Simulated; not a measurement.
Geometry (Å), basis STO-3G:
```xyz
2

Ag     0.00000     0.00000    -0.34334
F      0.00000     0.00000     1.79302
```

Output of a run of the program:

```
WARN dft: RAYON_NUM_THREADS=1 ignored (pool sized by the plan → 1); use --threads N
Functional definition: HF
integrals: 0.01 GiB planned
402 factors; integrals over basis functions are off by at most 5.6e-4 eV
mean field: 0.11 GiB planned
mean field evaluation 1: about -142706.0589 eV, gradient 8.0e0 eV
mean field evaluation 2: about -142706.0953 eV, gradient 8.0e0 eV
mean field evaluation 4: about -142707.9260 eV, gradient 2.3e0 eV
mean field evaluation 8: about -142708.1218 eV, gradient 1.1e-1 eV
mean field evaluation 16: about -142707.5466 eV, gradient 4.1e0 eV
mean field evaluation 32: about -142708.1193 eV, gradient 2.0e-5 eV
mean field evaluation 64: about -142707.9584 eV, gradient 4.4e-1 eV
mean field evaluation 96: about -142707.6459 eV, gradient 5.8e-1 eV
mean field evaluation 128: about -142707.9578 eV, gradient 5.9e-2 eV
mean field evaluation 160: about -142705.9423 eV, gradient 6.5e-2 eV
mean field evaluation 192: about -142706.1345 eV, gradient 1.1e0 eV
mean field evaluation 224: about -142705.5147 eV, gradient 4.6e-1 eV
mean field evaluation 256: about -142705.1645 eV, gradient 5.4e-1 eV
mean field evaluation 288: about -142707.9579 eV, gradient 1.3e-2 eV
mean field evaluation 320: about -142707.6681 eV, gradient 1.0e-1 eV
mean field evaluation 352: about -142705.9424 eV, gradient 5.6e-4 eV
a density is far from that of the atoms, so the factors are made again for it
412 factors; integrals over basis functions are off by at most 4.0e-5 eV
mean field: 0.11 GiB planned
mean field evaluation 384: about -142708.1230 eV, gradient 2.7e-3 eV
mean field evaluation 416: about -142708.1056 eV, gradient 2.4e-1 eV
mean field evaluation 448: about -142708.1189 eV, gradient 8.3e-2 eV
mean field evaluation 480: about -142707.6661 eV, gradient 5.5e-4 eV
mean field evaluation 512: about -142707.9184 eV, gradient 1.0e0 eV
mean field evaluation 544: about -142705.9440 eV, gradient 1.3e-3 eV
mean field evaluation 576: about -142706.1900 eV, gradient 5.5e-1 eV
mean field evaluation 608: about -142705.3905 eV, gradient 5.3e-1 eV
mean field evaluation 640: about -142705.1777 eV, gradient 1.5e-1 eV
mean field evaluation 672: about -142707.9583 eV, gradient 1.8e-3 eV
mean field evaluation 704: about -142707.6692 eV, gradient 3.0e-2 eV
mean field evaluation 736: about -142705.8618 eV, gradient 7.3e-1 eV
mean field evaluation 768: about -142706.3270 eV, gradient 1.3e-1 eV
mean field -142708.11967189 eV, -5244.4266669043 hartree, gradient 2.0e-6 eV, S^2 0.754452; 18 other end points of the search recorded, 0 dependent functions left out
determinant -142708.11967189 eV, -5244.4266669043 hartree, with singles and doubles -142709.75846956 eV, -5244.4868916078 hartree
determinant -142707.95831036 eV, -5244.4207369772 hartree, with singles and doubles -142709.62426540 eV, -5244.4819596957 hartree
determinant -142707.66608419 eV, -5244.4099978638 hartree, with singles and doubles -142709.38158891 eV, -5244.4730414992 hartree
determinant -142706.37218051 eV, -5244.3624477806 hartree, with singles and doubles -142707.61529057 eV, -5244.4081312324 hartree
determinant -142706.24817693 eV, -5244.3578907328 hartree, with singles and doubles -142707.54163837 eV, -5244.4054245640 hartree
determinant -142705.94872563 eV, -5244.3468861007 hartree, with singles and doubles -142707.55131083 eV, -5244.4057800206 hartree
determinant -142705.94400093 eV, -5244.3467124712 hartree, with singles and doubles -142707.52788134 eV, -5244.4049190026 hartree
determinant -142705.40231634 eV, -5244.3268059297 hartree, with singles and doubles -142706.93981787 eV, -5244.3833080688 hartree
determinant -142705.17778743 eV, -5244.3185546442 hartree, with singles and doubles -142706.85847707 eV, -5244.3803188493 hartree
determinant -142708.11967189 eV, -5244.4266669043 hartree, with singles and doubles -142709.76297407 eV, -5244.4870571456 hartree
determinant -142707.95831036 eV, -5244.4207369772 hartree, with singles and doubles -142709.62711816 eV, -5244.4820645327 hartree
determinant -142707.66608419 eV, -5244.4099978638 hartree, with singles and doubles -142709.38297824 eV, -5244.4730925565 hartree
19 core orbitals not correlated
reference -142708.11967189 eV, -5244.4266669043 hartree; 10, 9 occupied and 3, 4 virtual orbitals, 412 factors
second order -1.25354298 eV of doubles, -0.00000000 eV of singles
coupled cluster: 0.05 GiB planned
cycle   1  -1.64330102 eV  change    1.2e-6 eV  update   5.6e-6
perturbative correction -0.24380229 eV, -0.0089595689 hartree
Total energy: -142710.00677520 eV, -5244.4960166717 hartree
```

### Question
Write an input that produces this run.

### Answer
Several could match; the one computed here: 
Input:
```yaml
crystal:
  periodic: [false, false, false]
  atoms:
    - {symbol: Ag, position_ang: [-0.00000000, -0.00000000, -0.34334467]}
    - {symbol: F, position_ang: [0.00000000, 0.00000000, 1.79302218]}
basis:
  gaussian:
    orbitals: STO-3G
total_charge: -1
magnetization: {spin_polarized: true, initial_magnetization: 1}
correlation: {method: ccsd_t, electrons: outside_noble_gas}
```
